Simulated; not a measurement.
Species: Co4+. Configuration: [Ar] 3d5 (the NIST ground configuration). All-electron calculation, scalar-relativistic Kohn-Sham, r2SCAN, spin-polarised, spherical densities, finite nucleus; open shells are filled with parallel spins first; meta-GGA in the generalised Kohn-Sham scheme; Fermi nuclear charge, rms radius 3.7875 fm. Program: a radial shooting solver on a logarithmic mesh with Libxc functionals.

Normalised radial functions P(r) = r R(r), r in bohr:

r,3d down
0.006744,0.0001
0.007726,0.0001
0.008781,0.0001
0.009981,0.0002
0.01134,0.0003
0.01289,0.0004
0.01465,0.0006
0.01665,0.0009
0.01908,0.0013
0.02169,0.0018
0.02465,0.0026
0.02801,0.0036
0.03184,0.0052
0.03618,0.0073
0.04113,0.0102
0.04712,0.0146
0.05355,0.0203
0.06086,0.0281
0.06917,0.0385
0.07862,0.0524
0.08936,0.0708
0.1016,0.0946
0.1164,0.1273
0.1322,0.1663
0.1503,0.2143
0.1708,0.2723
0.1942,0.3409
0.2207,0.4196
0.2508,0.5072
0.2873,0.6070
0.3266,0.7038
0.3712,0.7996
0.4218,0.8878
0.4794,0.9611
0.5449,1.0147
0.6193,1.0418
0.7096,1.0369
0.8064,0.9999
0.9166,0.9334
1.042,0.8416
1.184,0.7307
1.346,0.6084
1.529,0.4843
1.752,0.3615
1.991,0.2603
2.263,0.1763
2.572,0.1110
2.924,0.0643
3.323,0.0338
3.777,0.0159
4.327,0.0062
4.918,0.0022
5.589,0.0007
6.353,0.0002

3d down (empty): eigenvalue -60.346 eV, 0 radial nodes, <r> = 0.891 bohr, 90 % of the charge inside 1.47 bohr.

Time and hardware: the run behind this took 0.15 s (wall time) on one thread (processor not recorded).
